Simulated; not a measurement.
Problem. Md I, configuration [Rn] 5f13 7s1 6d1 (not the ground configuration). Method: non-relativistic Kohn-Sham, PBE, spin-polarised, spherical densities, point nucleus; open shells are filled with parallel spins first (spin-orbit coupling, left out, can overturn this in heavy ions); relativity is left out, which matters for an element this heavy; computed with a radial shooting solver on a logarithmic mesh with Libxc functionals. Some entries of the table are withheld. Estimate them.

| orbital | occ. | eigenvalue (Ry) | r(max) (bohr) | <1/r> (bohr^-1) |
|---|---|---|---|---|
| 1s up | 1 | -8962.408 | 0.009938 | 100.4 |
| 1s down | 1 | -8962.408 | 0.009938 | 100.4 |
| 2s up | 1 | -1583.490 | 0.05363 | 23.91 |
| 2s down | 1 | -1583.488 | 0.05363 | 23.91 |
| 2p up | 3 | -1536.929 | 0.04146 | 23.97 |
| 2p down | 3 | -1536.928 | 0.04146 | 23.97 |
| 3s up | 1 | -410.6973 | 0.1441 | 9.496 |
| 3s down | 1 | -410.6818 | 0.1441 | 9.496 |
| 3p up | 3 | -387.4352 | 0.1347 | 9.467 |
| 3p down | 3 | -387.4209 | 0.1347 | 9.467 |
| 3d up | 5 | -343.9645 | 0.1046 | 9.430 |
| 3d down | 5 | -343.9537 | 0.1046 | 9.431 |
| 4s up | 1 | -108.0153 | 0.3105 | 4.383 |
| 4s down | 1 | -108.0091 | 0.3105 | 4.383 |
| 4p up | 3 | -96.91133 | 0.3063 | 4.313 |
| 4p down | 3 | -96.90469 | 0.3063 | 4.313 |
| 4d up | 5 | -76.10870 | 0.2926 | 4.177 |
| 4d down | 5 | -76.10076 | 0.2926 | 4.177 |
| 4f up | 7 | -46.99056 | 0.2437 | 3.973 |
| 4f down | 7 | -46.97841 | 0.2437 | 3.973 |
| 5s up | 1 | -23.25658 | 0.6229 | 2.092 |
| 5s down | 1 | -23.21023 | 0.6228 | 2.092 |
| 5p up | 3 | -18.70085 | 0.6372 | 2.003 |
| 5p down | 3 | -18.65339 | 0.6370 | 2.004 |
| 5d up | 5 | -10.59309 | 0.6712 | 1.806 |
| 5d down | 5 | -10.54364 | 0.6710 | 1.806 |
| 6s up | 1 | -2.81871 | 1.349 | (1) |
| 6s down | 1 | -2.77433 | 1.350 | (2) |
| 6p up | 3 | -1.61181 | 1.485 | 0.7411 |
| 6p down | 3 | -1.56575 | 1.485 | 0.7426 |
| 5f up | 7 | -0.98903 | (3) | 1.329 |
| 5f down | 6 | -0.93854 | (4) | 1.329 |
| 7s up | 1 | -0.23168 | 4.022 | 0.2601 |
| 6d up | 1 | -0.11421 | 2.246 | 0.3778 |

Solution. 
(1) 6s up <1/r> (bohr^-1): 0.8522
(2) 6s down <1/r> (bohr^-1): 0.8525
(3) 5f up r(max) (bohr): 0.7740
(4) 5f down r(max) (bohr): 0.7737

Cost: the run behind this took 0.42 s of wall time on one thread (processor not recorded).
